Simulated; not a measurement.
An input meant for Ca tetraazaporphyrin (C₁₆H₈CaN₈) (charge 0, singlet).

```yaml
crystal:
  periodic: [false, false, false]
  atoms:
    - {symbol: C, position_ang: [4.202573, 0.155412, -0.167724]}
    - {symbol: C, position_ang: [3.929781, 1.498901, -0.168375]}
    - {symbol: C, position_ang: [2.506889, 1.642925, 0.158193]}
    - {symbol: N, position_ang: [1.861670, 2.816566, 0.100885]}
    - {symbol: C, position_ang: [0.529332, 2.953119, 0.157653]}
    - {symbol: C, position_ang: [-0.157935, 4.207566, -0.168056]}
    - {symbol: C, position_ang: [-1.501437, 3.934838, -0.168697]}
    - {symbol: C, position_ang: [-1.645458, 2.511590, 0.156436]}
    - {symbol: N, position_ang: [-2.818968, 1.866246, 0.098117]}
    - {symbol: C, position_ang: [-2.955486, 0.533889, 0.154955]}
    - {symbol: C, position_ang: [-4.209188, -0.153537, -0.173289]}
    - {symbol: C, position_ang: [-3.936386, -1.497028, -0.172945]}
    - {symbol: C, position_ang: [-2.513963, -1.640888, 0.155737]}
    - {symbol: N, position_ang: [-1.868669, -2.814556, 0.099868]}
    - {symbol: C, position_ang: [-0.536418, -2.951107, 0.158518]}
    - {symbol: C, position_ang: [0.151301, -4.205674, -0.165804]}
    - {symbol: C, position_ang: [1.494802, -3.932920, -0.164816]}
    - {symbol: C, position_ang: [1.638369, -2.509527, 0.159772]}
    - {symbol: N, position_ang: [2.811973, -1.864237, 0.102732]}
    - {symbol: C, position_ang: [2.948410, -0.531856, 0.159073]}
    - {symbol: N, position_ang: [1.967612, 0.401332, 0.402937]}
    - {symbol: N, position_ang: [0.396462, -1.969989, 0.402321]}
    - {symbol: N, position_ang: [-1.975035, -0.399174, 0.400667]}
    - {symbol: N, position_ang: [-0.403864, 1.972162, 0.400846]}
    - {symbol: H, position_ang: [5.138324, -0.360665, -0.411366]}
    - {symbol: H, position_ang: [4.590207, 2.338844, -0.412634]}
    - {symbol: H, position_ang: [0.358156, 5.143512, -0.410929]}
    - {symbol: H, position_ang: [-2.341365, 4.595505, -0.412349]}
    - {symbol: H, position_ang: [-5.144582, 0.362417, -0.418552]}
    - {symbol: H, position_ang: [-4.596448, -2.337094, -0.417765]}
    - {symbol: H, position_ang: [-0.364441, -5.141746, -0.408927]}
    - {symbol: H, position_ang: [2.335067, -4.593685, -0.407031]}
    - {symbol: Ca, position_ang: [-0.004385, 0.001361, 1.460947]}
basis:
  gaussian: {orbitals: x2c-TZVPPall, fitting: {mean_field: def2-universal-jkfit}, final_grid: {core_spheres: 5, valence_spheres: 4, degree: 11}}
total_charge: -1
magnetization: {spin_polarized: true, initial_magnetization: 2}
hamiltonian: {xc: {name: wB97X}}
```

```sh
$ dft run in.yaml --threads 4 --pin off --events-out ev --progress --plain --max-ram 46080MiB --backend cuda --devices 0, --max-vram 37GiB
```

It prints (some lines left out):

```
Error: a molecule whose nuclei and cores have a total charge of 180 cannot have a net charge of -1 together with 2 unpaired electrons
```

(1) What is wrong with this run?

Results:

(1) The number of unpaired electrons doesn't fit the electron count. The program refused the input.

Run time: the run behind this (33 atoms in its input) lasted 0.05 s of wall time on one NVIDIA H100 GPU, with 4 threads of AMD EPYC 7R13. The host and GPU were shared, and the program was a development build.
